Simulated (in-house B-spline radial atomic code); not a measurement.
Mc³⁺. Computed with a B-spline radial atomic code. Model: all-electron spherical atom, spin shells full or empty, radial basis limit, no spin-orbit coupling, Breit or QED, empty-state partial waves extrapolated as (l+1/2)^-4, RPA, G0W0 and static COHSEX of the highest shell as one setting changes (uncorrelated shells keep exact exchange).

Configuration taken from the isoelectronic series.

Without the two-electron picture change, core correlation of heavy ions comes too large.

Given: element Mc; charge 3; filled core Rn; hamiltonian one-electron scalar X2C; mean-field start PBE0; highest l of empty states 9; nuclear rms radius 6.1036 fm; highest mean-field shell 7s.

Shell: 5f 7 7, 6d 5 5, 7s 1 1 (electrons up and down).

| lowest nl shells left uncorrelated | RPA correlation energy (hartree) | G0W0 level (eV) | G0W0 minus most complete (meV) | COHSEX level (eV) | removal by RPA minus most complete (meV) |
| --- | --- | --- | --- | --- | --- |
| 0 | -11.017 | -48.847 | 0 | -51.1 | 0 |
| 1 | -10.522 | -48.846 | 0.2 | -51.1 | -0.1 |
| 2 | -10.255 | -48.847 | -0.4 | -51.101 | 0.6 |
| 3 | -9.5318 | -48.846 | 0.7 | -51.099 | -0.3 |
| 4 | -9.3174 | -48.848 | -1.8 | -51.105 | 2.3 |
| 5 | ? | ? | ? | ? | ? |
| 6 | -7.4967 | -48.841 | 5.7 | -51.094 | -3.7 |
| 7 | -7.3037 | -48.849 | -2.4 | -51.113 | 4.2 |
| 8 | ? | ? | ? | ? | ? |
| 9 | -5.6448 | -48.833 | 13.2 | -51.096 | -13.1 |
| 10 | -4.0739 | -48.783 | 63.5 | -51.024 | -46.4 |
| 11 | -3.9233 | -48.799 | 47.5 | -51.061 | -30.7 |
| 12 | -3.4257 | -48.805 | 41.1 | -51.088 | -26.6 |
| 13 | -2.5333 | -48.78 | 67 | -51.027 | -56.7 |
| 14 | -2.3455 | -48.837 | 9.1 | -51.135 | -10.1 |
| 15 | -0.95921 | -48.54 | 306.1 | -50.651 | -202.6 |
| 16 | -0.62417 | -48.59 | 256.7 | -50.761 | -193 |
| 17 | -0.036031 | -47.596 | 1250.4 | -48.58 | -1606.4 |

(1) What follows for lowest nl shells left uncorrelated = 8?

(2) What follows for lowest nl shells left uncorrelated = 5?

Answers

(1) RPA correlation energy -6.7098 hartree; G0W0 level -48.848 eV; G0W0 minus most complete -1.5 meV; COHSEX level -51.118 eV; removal by RPA minus most complete 2.9 meV.

(2) RPA correlation energy -8.6447 hartree; G0W0 level -48.847 eV; G0W0 minus most complete -0.6 meV; COHSEX level -51.105 eV; removal by RPA minus most complete 1.4 meV.

Timing: 18 timed runs behind this took 1.9 to 20 s of wall time each (median 10 s), on one thread of Arm Neoverse V2. The hosts were shared with other jobs, which can slow a run.
